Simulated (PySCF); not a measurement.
C$_{3}$H$_{12}$InN, triplet, at the geometry of the source list (a higher spin typed on purpose: for a closed-shell molecule this is an excited state) (core potentials on In). Base run: DF-HF/def2-SV(P) in PySCF.

PySCF was given this input:
```python
from pyscf import gto, scf

mol = gto.Mole()
mol.atom = '''
    In   -0.36000000    0.18810000    0.29800000
    C     0.12560000    2.32290000   -0.14480000
    H     0.98950000    2.39300000   -0.80540000
    H     0.35610000    2.86060000    0.77390000
    H    -0.71390000    2.82020000   -0.62830000
    C     0.44670000   -0.74900000    2.15760000
    H     0.91170000   -0.00080000    2.79870000
    H     1.19310000   -1.50580000    1.91710000
    H    -0.35250000   -1.22910000    2.72050000
    C    -2.04650000   -0.80280000   -0.78000000
    H    -2.80280000   -0.07210000   -1.06270000
    H    -2.51910000   -1.55460000   -0.14920000
    H    -1.69210000   -1.29230000   -1.68690000
    N     1.42470000   -0.74480000   -1.19300000
    H     1.55370000   -1.73630000   -1.01910000
    H     2.30870000   -0.27480000   -1.02700000
    H     1.17710000   -0.62230000   -2.16950000
'''
mol.basis = 'def2-sv(p)'
mol.ecp = {'In': 'def2-sv(p)'}
mol.spin = 2
mol.verbose = 4
mol.build()

mf = scf.UHF(mol)
mf = mf.density_fit(auxbasis='def2-universal-jkfit')
mf.kernel()
mf.analyze()
```

Variants of this job, named by their change:

```
change                                ΔE vs base (mEh)  SCF cycles  <S^2>               outcome
------------------------------------  ----------------  ----------  -----  --------------------
base                                             0.000          22  2.096             converged
init_guess = 1e                                  0.188          37  2.097             converged
conv_tol = 1e-7                                  0.000          19  2.097             converged
diis_space = 4                                   0.000          22  2.096             converged
conv_tol = 1e-6                                  0.000          17  2.097             converged
DIIS = EDIIS                                         -          50      -         not converged
conv_tol = 1e-4                                 -0.728          10  2.083             converged
init_guess = sap                                80.652          40  2.072  another SCF solution
conv_tol = 1e-12                                 0.000          27  2.096             converged
init_guess = atom                               -3.326          23  2.024  another SCF solution
diis = off (with mf.max_cycle = 100)                 -         100      -         not converged
diis_space = 2                                       -          50      -         not converged
conv_tol = 1e-11                                 0.000          25  2.096             converged
```

A guess, shift, damping, solver or small numerical setting can't move a converged solution much, so rows marked as another SCF solution ended in a different state.

Open shells are given as the SCF converged; they aren't shown to be the lowest states, and a large step between rows can be another state.
